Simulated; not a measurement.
Results of a calculation; reference values are marked as such.
Dispersion coefficients C6 (hartree bohr^6) between ground-configuration atoms and ions, from the Casimir-Polder integral (3/pi) of alpha_A(iw) alpha_B(iw). Code: a radial shooting solver on a logarithmic mesh with Libxc functionals. Model: scalar-relativistic Kohn-Sham, LDA (Slater exchange, Perdew-Wang correlation), spin-polarised, spherical densities, finite nucleus; open shells are filled with parallel spins first (spin-orbit coupling, left out, can overturn this in heavy ions); Fermi nuclear charge, rms radius of each element as measured or else 0.836 A^(1/3) + 0.57 fm. Response by self-consistent Sternheimer equations with the Hartree and adiabatic LDA kernel, the relativistic mass of each level held fixed and spin-orbit coupling left out. For heavy and open-shell atoms this level of theory can miss by tens of per cent.

\begin{tabular}{lrrrr}
C6 & Cm+ & N & At & C \\ \hline
Cm+ & 750.3 &  &  &  \\
N & 137.5 & 28.01 &  &  \\
At & 609.5 & 118.8 & 513.6 &  \\
C & 197.5 & 38.49 & 166.6 & 54.13 \\
\end{tabular}

Static polarisabilities (bohr^3): Cm+ ([Rn] 5f7 7s2) 63.44, N ([He] 2s2 2p3) 8.191, At ([Hg] 6p5) 41.44, C ([He] 2s2 2p2) 13.38. The combination rule 2 Ca Cb / ((alpha_b/alpha_a) Ca + (alpha_a/alpha_b) Cb) gives 118.3 for N-At, against 118.8 from the integral.

Cost: 4 timed runs behind this took 0.22 to 2.2 s of wall time each, on one thread (processor not recorded).
